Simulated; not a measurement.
Question: Coherent X-ray form factor from a spherical all-electron density. Method: scalar-relativistic Kohn-Sham, r2SCAN, spin-unpolarised, spherical densities, finite nucleus; meta-GGA in the generalised Kohn-Sham scheme; Fermi nuclear charge, rms radius of each element as measured or else 0.836 A^(1/3) + 0.57 fm; computed with a radial shooting solver on a logarithmic mesh with Libxc functionals.

| sin(theta)/lambda (1/angstrom) | f0 (electrons) |
|---|---|
| 0.05 | 84.521 |
| 0.1 | 83.128 |
| 0.15 | 80.940 |
| 0.2 | 78.133 |
| 0.25 | 74.905 |
| 0.3 | 71.451 |
| 0.4 | 64.494 |
| 0.5 | 58.111 |
| 0.6 | 52.580 |
| 0.8 | 43.837 |
| 1 | 37.319 |
| 1.25 | 31.069 |
| 1.5 | 26.065 |
| 2 | 18.844 |

The species is in the configuration that NIST lists as its ground one. Which atom or ion scatters so?

Answer: The curium ion Cm11+, [Hg] 5f3 6p2. Extrapolating in s^2 from the first two rows gives f0(0) = 85.0, near the electron count 85; among species with that count, the fall with angle is slower the higher Z, and the table is that of Z = 96; from so few rows the species is fixed only to a neighbour or two.

Time and hardware: the run behind this needed 0.2 s (wall time) on one thread (processor not recorded).
